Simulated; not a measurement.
Reactions of C$_{2}$H$_{7}$ClGe, SMILES `[CH3][GeH]([CH3])[Cl]`.

Computed with an electronic-structure code on PBE0-D4/def2-TZVP structures; ΔE is electronic, products minus reactants. CCSD(T)/CBS is the MP2 limit (def2-TZVPP, def2-QZVPP) plus CCSD(T) − MP2 in def2-TZVPP, frozen cores. This one scheme is used for every species. def2 core potentials past Kr. For Br, Ge, I, In, Li outer-core shells are correlated without core-valence functions, which leaves a few kJ/mol of doubt a bond. Scalar relativity is left out up to krypton. Each species was taken in one conformer, which may not be the lowest.

Question: Order these by ΔE at CCSD(T)/CBS, lowest first. (Estimate.)
A. `[CH3][GeH]([CH3])[Cl]` + `OC(O)(O)I` → `[CH3][GeH]([Cl])[I]` + `CC(O)(O)O`
B. `[CH3][GeH]([CH3])[Cl]` + `FBr` → `[CH3][Ge]([CH3])([F])[Cl]` + HBr
C. `[CH3][GeH]([CH3])[Cl]` + `C#N` → `[CH3][GeH]([CH3])[C]#N` + HCl
D. `[CH3][GeH]([CH3])[Cl]` + `[Li][O][Si](C)(C)C` → `C[Si](C)(C)[O][Ge]([CH3])([CH3])[Cl]` + `[LiH]`
E. `[CH3][GeH]([CH3])[Cl]` + NH₃ → `[CH3][GeH]([NH2])[Cl]` + CH₄
F. `[CH3][GeH]([CH3])[Cl]` + HBr → `[CH3][GeH]([CH3])[Br]` + HCl
G. `[CH3][GeH]([CH3])[Cl]` + `C#[C][InH2]` → `C#[C][GeH]([CH3])[CH3]` + `[Cl][InH2]`
H. `[CH3][GeH]([CH3])[Cl]` + `OB[SiH3]` → `COB[SiH3]` + `[CH3][GeH2][Cl]`

Answer: B (-324.1 kJ/mol), A (-110.8 kJ/mol), G (-37.0 kJ/mol), E (-27.5 kJ/mol), F (-10.0 kJ/mol), C (+49.7 kJ/mol), H (+88.3 kJ/mol), D (+118.4 kJ/mol).

Largest T1 diagnostic: 0.015, for `C#[C][InH2]`.

Wall times of runs on species here (2 to 24 atoms): PBE0-D4/def2-TZVPP single point (23 runs), 0.2 to 9 s each on 2 to 6 threads, plus one NVIDIA H100 GPU for 3 of the runs; PBE0-D4/def2-TZVP vibrational analysis (18 runs), 1.3 s to 3.7 min each on 2 to 4 threads, plus one NVIDIA H100 GPU for one of the runs. They ran on various AMD EPYC, Arm Neoverse and Intel Xeon processors (where recorded). Some hosts and some GPUs were shared, and the program was a development build.
